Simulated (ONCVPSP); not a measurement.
# Pseudopotential generation for nobelium: ONCV, PBEsol, scalar-relativistic.

Input for ONCVPSP 4.0.1:

```
# ATOM AND REFERENCE CONFIGURATION
# atsym  z   nc   nv     iexc    psfile
  No 102.00   13    5  -116133      upf
#
#   n    l    f
    1    0    2.00
    2    0    2.00
    2    1    6.00
    3    0    2.00
    3    1    6.00
    3    2   10.00
    4    0    2.00
    4    1    6.00
    4    2   10.00
    4    3   14.00
    5    0    2.00
    5    1    6.00
    5    2   10.00
    5    3   14.00
    6    0    2.00
    6    1    6.00
    7    0    1.50
    7    1    0.50
#
# PSEUDOPOTENTIAL AND OPTIMIZATION
# lmax
    3
#
#   l,   rc,      ep,       ncon, nbas, qcut
    0    1.60    0.00    3    7    6.00
    1    2.10    0.00    5    9    6.60
    2    2.05    0.34    5   10    5.00
    3    1.55    0.00    5   10   11.40
#
# LOCAL POTENTIAL
# lloc, lpopt,  rc(5),   dvloc0
    4    5    1.20    6.00
#
# VANDERBILT-KLEINMAN-BYLANDER PROJECTORs
# l, nproj, debl
    0    2    2.00
    1    3    0.90
    2    2    0.40
    3    3    2.80
#
# MODEL CORE CHARGE
# icmod, fcfact, rcfact
    3    5.75    1.10
#
# LOG DERIVATIVE ANALYSIS
# epsh1, epsh2, depsh
   -4.00    5.00    0.02
#
# OUTPUT GRID
# rlmax, drl
    6.00    0.01
#
# TEST CONFIGURATIONS
# ncnf
    4
# nvcnf
#   n    l    f
    5
    5    3   14.00
    6    0    2.00
    6    1    6.00
    7    0    2.00
    7    1    0.00
#
    5
    5    3   14.00
    6    0    2.00
    6    1    6.00
    7    0    1.00
    7    1    0.00
#
    5
    5    3   14.00
    6    0    2.00
    6    1    6.00
    7    0    0.00
    7    1    0.00
#
    5
    5    3   14.00
    6    0    2.00
    6    1    6.00
    7    0    1.00
    7    1    1.00
#
```

Command:

```bash
oncvpsp.x < No.dat > No.out
```

The program printed (shortened: citation, most of the input echo, consistency checks and plot data are left out):

```
ONCVPSP  (Optimized Norm-Conservinng Vanderbilt PSeudopotential)
scalar-relativistic version 4.0.1

#   n    l    f        energy (Ha)
    1    0    2.00    -5.5281674E+03
    2    0    2.00    -1.0770139E+03
    2    1    6.00    -8.5446814E+02
    3    0    2.00    -2.8041328E+02
    3    1    6.00    -2.2014827E+02
    3    2   10.00    -1.7667822E+02
    4    0    2.00    -7.5448768E+01
    4    1    6.00    -5.5890743E+01
    4    2   10.00    -3.9327412E+01
    4    3   14.00    -2.2788001E+01
    5    0    2.00    -1.7454493E+01
    5    1    6.00    -1.1146959E+01
    5    2   10.00    -5.4214356E+00
    5    3   14.00    -2.5326860E-01
    6    0    2.00    -2.3965471E+00
    6    1    6.00    -9.8391429E-01
    7    0    1.50    -1.7719940E-01
    7    1    0.50    -4.5560529E-02

Reference configufation results
  iterations    43
  all-electron total energy (Ha)   -3.65839999D+04

Begin loop to  construct optimized pseudo wave functions
and semi-local pseudopoentials for all angular momenta

Calculating optimized projector #   1

 for l=   0

    Fraction of norm inside rc  0.855393
    Optimizing pswf for qcut=   6.00 a_B^-1,  ecut=  17.98 Ha
    Residual kinetic energy error=  2.32D-04 Ha

    Energy error per electron        Cutoff
         Ha          eV             Ha
         0.01000     0.27211       12.58
         0.00100     0.02721       15.88
         0.00010     0.00272       34.81
         0.00001     0.00027       83.51

Calculating optimized projector #   2

 for l=   0

    Fraction of norm inside rc  0.035676
    Optimizing pswf for qcut=   6.00 a_B^-1,  ecut=  17.98 Ha
    Residual kinetic energy error=  6.89D-05 Ha

    Energy error per electron        Cutoff
         Ha          eV             Ha
         0.01000     0.27211        9.55
         0.00100     0.02721       14.08
         0.00010     0.00272       17.44
         0.00001     0.00027       36.97

   Wellstate for l =  1  n =  8
     eigenvalue =   0.8544
     asymptotic potential =   1.3544
     half-point radius =  5.3682

Calculating optimized projector #   1

 for l=   1

    Fraction of norm inside rc  0.849321
    Optimizing pswf for qcut=   6.59 a_B^-1,  ecut=  21.74 Ha
    Residual kinetic energy error=  1.34D-05 Ha

    Energy error per electron        Cutoff
         Ha          eV             Ha
         0.01000     0.27211       11.06
         0.00100     0.02721       15.87
         0.00010     0.00272       19.06
         0.00001     0.00027       24.68

Calculating optimized projector #   2

 for l=   1

    Fraction of norm inside rc  0.019422
    Optimizing pswf for qcut=   6.59 a_B^-1,  ecut=  21.74 Ha
    Residual kinetic energy error=  1.19D-06 Ha

    Energy error per electron        Cutoff
         Ha          eV             Ha
         0.01000     0.27211        3.20
         0.00100     0.02721        9.86
         0.00010     0.00272       15.62
         0.00001     0.00027       19.04

Calculating optimized projector #   3

 for l=   1

    Fraction of norm inside rc  0.074020
    Optimizing pswf for qcut=   6.59 a_B^-1,  ecut=  21.74 Ha
    Residual kinetic energy error=  1.28D-05 Ha

    Energy error per electron        Cutoff
         Ha          eV             Ha
         0.01000     0.27211        5.94
         0.00100     0.02721       15.25
         0.00010     0.00272       19.00
         0.00001     0.00027       22.69

WARNING wellstate: moderately localized bound state found for n= 6 l=  2
WARNING scattering state with energy  0.05000000
WARNING will be used for the first projector

   Wellstate for l =  2  n =  6
     eigenvalue =   0.0500
     asymptotic potential =   0.5500
     half-point radius =  4.0973

   Wellstate for l =  2  n =  7
     eigenvalue =   0.4500
     asymptotic potential =   0.9500
     half-point radius =  6.0839

Calculating optimized projector #   1

 for l=   2

    Fraction of norm inside rc  0.357009
    Optimizing pswf for qcut=   5.00 a_B^-1,  ecut=  12.49 Ha
    Residual kinetic energy error=  8.74D-05 Ha

    Energy error per electron        Cutoff
         Ha          eV             Ha
         0.01000     0.27211        5.04
         0.00100     0.02721        6.85
         0.00010     0.00272       11.61
         0.00001     0.00027       73.23

Calculating optimized projector #   2

 for l=   2

    Fraction of norm inside rc  0.171794
    Optimizing pswf for qcut=   5.00 a_B^-1,  ecut=  12.49 Ha
    Residual kinetic energy error=  5.45D-05 Ha

    Energy error per electron        Cutoff
         Ha          eV             Ha
         0.01000     0.27211        4.89
         0.00100     0.02721        6.70
         0.00010     0.00272        9.57
         0.00001     0.00027       47.24

   Wellstate for l =  3  n =  7
     eigenvalue =   2.5467
     asymptotic potential =   3.0467
     half-point radius =  3.4736

   Wellstate for l =  3  n =  8
     eigenvalue =   5.3467
     asymptotic potential =   5.8467
     half-point radius =  3.1634

Calculating optimized projector #   1

 for l=   3

    Fraction of norm inside rc  0.862227
    Optimizing pswf for qcut=  11.39 a_B^-1,  ecut=  64.88 Ha
    Residual kinetic energy error=  1.47D-05 Ha

    Energy error per electron        Cutoff
         Ha          eV             Ha
         0.01000     0.27211       47.52
         0.00100     0.02721       54.84
         0.00010     0.00272       60.30
         0.00001     0.00027       73.23

Calculating optimized projector #   2

 for l=   3

    Fraction of norm inside rc  0.085732
    Optimizing pswf for qcut=  11.39 a_B^-1,  ecut=  64.88 Ha
    Residual kinetic energy error=  2.47D-05 Ha

    Energy error per electron        Cutoff
         Ha          eV             Ha
         0.01000     0.27211       45.20
         0.00100     0.02721       54.14
         0.00010     0.00272       61.11
         0.00001     0.00027       80.93

Calculating optimized projector #   3

 for l=   3

    Fraction of norm inside rc  0.114558
    Optimizing pswf for qcut=  11.39 a_B^-1,  ecut=  64.88 Ha
    Residual kinetic energy error=  1.37D-04 Ha

    Energy error per electron        Cutoff
         Ha          eV             Ha
         0.01000     0.27211       50.11
         0.00100     0.02721       58.67
         0.00010     0.00272       65.91
         0.00001     0.00027      110.44

Construct Vanderbilt / Kleinmman-Bylander projectors

B matrix Hermiticity error, ll=   0
   1   2    2.8539E-04

  Orthonormal projector coefficients  1.1452E+01  1.7038E+00

B matrix Hermiticity error, ll=   1
   1   2    5.0140E-05
   1   3   -2.0197E-04
   2   3    2.0664E-05

  Orthonormal projector coefficients  1.1799E+01  3.0364E+00  4.4948E-01

B matrix Hermiticity error, ll=   2
   1   2    2.7474E-05

  Orthonormal projector coefficients  5.2509E+00  1.4404E+00

B matrix Hermiticity error, ll=   3
   1   2   -5.7958E-04
   1   3    1.0094E-03
   2   3    2.7631E-04

  Orthonormal projector coefficients -1.2360E+01 -6.8067E+00 -1.5313E+00

Model core correction analysis
  based on d2Exc/dn_idn_j

d2excae - all-electron derivatives

   -1.519741D-02   -1.402228D-02   -1.003622D-02   -1.710160D-03
   -4.059500D-04
   -1.402217D-02   -2.056821D-02   -1.597139D-02   -1.153863D-03
   -4.296654D-04
   -1.003608D-02   -1.597133D-02   -1.902591D-02   -3.865473D-03
   -5.812285D-04
   -1.709741D-03   -1.153649D-03   -3.864292D-03   -2.926916D-02
   -1.777372D-02
   -4.056932D-04   -4.296597D-04   -5.808965D-04   -1.774352D-02
   -3.260412D-02

d2excps - pseudofunction derivatives with no core correction

   -2.544277D-02   -2.080655D-02   -1.317614D-02   -2.171948D-03
   -5.347806D-04
   -2.080660D-02   -2.186433D-02   -1.682474D-02   -1.270443D-03
   -4.603177D-04
   -1.317605D-02   -1.682468D-02   -1.927042D-02   -3.935648D-03
   -5.921397D-04
   -2.171540D-03   -1.270206D-03   -3.934464D-03   -2.928344D-02
   -1.777662D-02
   -5.345269D-04   -4.603122D-04   -5.918080D-04   -1.774643D-02
   -3.260451D-02

rms 2nd derivative error    2.969418E-03

rmatch, rhocmatch    0.8221   32.0873

Teter function model core charge with specified parameters

d2excps - pseudofunction derivatives with core correction

   -2.084479D-02   -1.813719D-02   -1.242780D-02   -1.952745D-03
   -5.009530D-04
   -1.813714D-02   -2.025328D-02   -1.644535D-02   -1.130820D-03
   -4.422830D-04
   -1.242769D-02   -1.644529D-02   -1.920475D-02   -3.899408D-03
   -5.883469D-04
   -1.952330D-03   -1.130604D-03   -3.898225D-03   -2.927169D-02
   -1.777497D-02
   -5.006981D-04   -4.422778D-04   -5.880151D-04   -1.774478D-02
   -3.260431D-02

rms 2nd derivative error    1.765422E-03

Pseudoatom total energy -202.160288

Diagnostic tests using Vanderbilt-Kleinman-Bylander pseudopotentials
  1 or more projectors used as specified by nproj input data

   l    rcore       rmatch      e in        delta e   norm test  slope test

   0   1.6065080   1.6552851  -2.3965471   0.0000792   1.0002305   1.0002688
   0   1.6065080   1.6552851  -0.1771994   0.0000029   1.0000391   1.0000553

   1   2.1027713   2.1666160  -0.9839143  -0.0000009   1.0001291   1.0001359
   1   2.1027713   2.1666160  -0.0455605   0.0000008   1.0000358   1.0000302
   1   2.1027713   2.1666160   0.8544395   0.0000168   1.0002984   1.0002984

   2   2.0530528   2.1153879   0.0500000   0.0000041   1.0001144   1.0001144
   2   2.0530528   2.1153879   0.4500000   0.0000048   1.0001502   1.0001502

   3   1.5591683   1.6065080  -0.2532686  -0.0000055   1.0003051   1.0003064
   3   1.5591683   1.6065080   2.5467314   0.0000843   1.0004667   1.0004667
   3   1.5591683   1.6065080   5.3467314   0.0001072   1.0005576   1.0005576

 Testing for bound ghosts
   n   l    E NL Schr. Eq   E Basis Diag.   E Cutoff

   1   0       -2.396468       -2.396519     73.41
   2   0       -0.177197       -0.061759     73.41

   2   1       -0.983915       -0.983903    113.31
   3   1       -0.045560        0.064304    113.31

   3   2       -0.034460       -0.003222    131.18

   4   3       -0.253274       -0.252570    304.83

 Testing for highly-localized positive-energy ghosts
       l    <radius>/rc     E Basis Diag.   E Cutoff

       0        0.357858        2.509482     73.41  WARNING - GHOST(+)

       1        0.976318       10.920203    113.31  WARNING - GHOST(+)

Test configuration 0

   n   l     f        eae           eps        diff
   1   0  2.0000-5528.16743739
   2   0  2.0000-1077.01391797
   2   1  6.0000 -854.46813564
   3   0  2.0000 -280.41328476
   3   1  6.0000 -220.14826926
   3   2 10.0000 -176.67822224
   4   0  2.0000  -75.44876829
   4   1  6.0000  -55.89074266
   4   2 10.0000  -39.32741195
   4   3 14.0000  -22.78800115
   5   0  2.0000  -17.45449272
   5   1  6.0000  -11.14695936
   5   2 10.0000   -5.42143564
   5   3 14.0000   -0.25326860   -0.25327408   -5.48D-06
   6   0  2.0000   -2.39654710   -2.39646787    7.92D-05
   6   1  6.0000   -0.98391429   -0.98391514   -8.58D-07
   7   0  1.5000   -0.17719940   -0.17719651    2.89D-06
   7   1  0.5000   -0.04556053   -0.04555976    7.72D-07

    Total energies and differences
      AE_ref= -3.65839999D+04  AE_tst= -3.65839999D+04  dif=  0.00D+00
      PS_ref= -2.02160288D+02  PS_tst= -2.02160288D+02  dif=  1.64D-11
      PSP excitation error= -1.64D-11

Test configuration 1

   n   l     f        eae           eps        diff
   1   0  2.0000-5528.12757170
   2   0  2.0000-1076.97434237
   2   1  6.0000 -854.42856887
   3   0  2.0000 -280.37394504
   3   1  6.0000 -220.10893311
   3   2 10.0000 -176.63887985
   4   0  2.0000  -75.40936600
   4   1  6.0000  -55.85133166
   4   2 10.0000  -39.28800234
   4   3 14.0000  -22.74862039
   5   0  2.0000  -17.41502345
   5   1  6.0000  -11.10741570
   5   2 10.0000   -5.38176275
   5   3 14.0000   -0.21332626   -0.21326804    5.82D-05
   6   0  2.0000   -2.35590598   -2.35587606    2.99D-05
   6   1  6.0000   -0.94359502   -0.94365951   -6.45D-05
   7   0  2.0000   -0.15275598   -0.15275560    3.81D-07

    Total energies and differences
      AE_ref= -3.65839999D+04  AE_tst= -3.65840640D+04  dif= -6.41D-02
      PS_ref= -2.02160288D+02  PS_tst= -2.02224429D+02  dif= -6.41D-02
      PSP excitation error=  5.50D-05

Test configuration 2

   n   l     f        eae           eps        diff
   1   0  2.0000-5528.38645377
   2   0  2.0000-1077.23234421
   2   1  6.0000 -854.68656757
   3   0  2.0000 -280.63118717
   3   1  6.0000 -220.36616549
   3   2 10.0000 -176.89612928
   4   0  2.0000  -75.66671997
   4   1  6.0000  -56.10870620
   4   2 10.0000  -39.54537036
   4   3 14.0000  -23.00590642
   5   0  2.0000  -17.67248881
   5   1  6.0000  -11.36507629
   5   2 10.0000   -5.63975876
   5   3 14.0000   -0.47189210   -0.47197887   -8.68D-05
   6   0  2.0000   -2.61605982   -2.61589912    1.61D-04
   6   1  6.0000   -1.20297187   -1.20292405    4.78D-05
   7   0  1.0000   -0.35929402   -0.35928103    1.30D-05

    Total energies and differences
      AE_ref= -3.65839999D+04  AE_tst= -3.65838103D+04  dif=  1.90D-01
      PS_ref= -2.02160288D+02  PS_tst= -2.01970583D+02  dif=  1.90D-01
      PSP excitation error= -1.35D-04

Test configuration 3

   n   l     f        eae           eps        diff
   1   0  2.0000-5528.68566871
   2   0  2.0000-1077.53006487
   2   1  6.0000 -854.98427787
   3   0  2.0000 -280.92764687
   3   1  6.0000 -220.66260776
   3   2 10.0000 -177.19259966
   4   0  2.0000  -75.96335785
   4   1  6.0000  -56.40537446
   4   2 10.0000  -39.84202607
   4   3 14.0000  -23.30242762
   5   0  2.0000  -17.96927260
   5   1  6.0000  -11.66215678
   5   2 10.0000   -5.93733777
   5   3 14.0000   -0.76991086   -0.77025577   -3.45D-04
   6   0  2.0000   -2.91651274   -2.91616752    3.45D-04
   6   1  6.0000   -1.50073939   -1.50049204    2.47D-04

    Total energies and differences
      AE_ref= -3.65839999D+04  AE_tst= -3.65833384D+04  dif=  6.61D-01
      PS_ref= -2.02160288D+02  PS_tst= -2.01498373D+02  dif=  6.62D-01
      PSP excitation error= -4.52D-04

Test configuration 4

   n   l     f        eae           eps        diff
   1   0  2.0000-5528.20432374
   2   0  2.0000-1077.05049686
   2   1  6.0000 -854.50470369
   3   0  2.0000 -280.44961740
   3   1  6.0000 -220.18459801
   3   2 10.0000 -176.71455762
   4   0  2.0000  -75.48517047
   4   1  6.0000  -55.92715411
   4   2 10.0000  -39.36382194
   4   3 14.0000  -22.82438054
   5   0  2.0000  -17.49096777
   5   1  6.0000  -11.18351254
   5   2 10.0000   -5.45812379
   5   3 14.0000   -0.29021623   -0.29029570   -7.95D-05
   6   0  2.0000   -2.43424094   -2.43411413    1.27D-04
   6   1  6.0000   -1.02116493   -1.02109672    6.82D-05
   7   0  1.0000   -0.19824958   -0.19824473    4.85D-06
   7   1  1.0000   -0.06052024   -0.06051843    1.81D-06

    Total energies and differences
      AE_ref= -3.65839999D+04  AE_tst= -3.65839326D+04  dif=  6.73D-02
      PS_ref= -2.02160288D+02  PS_tst= -2.02092939D+02  dif=  6.73D-02
      PSP excitation error= -5.73D-05
```

The run took about 8 s on one core of a shared server CPU.
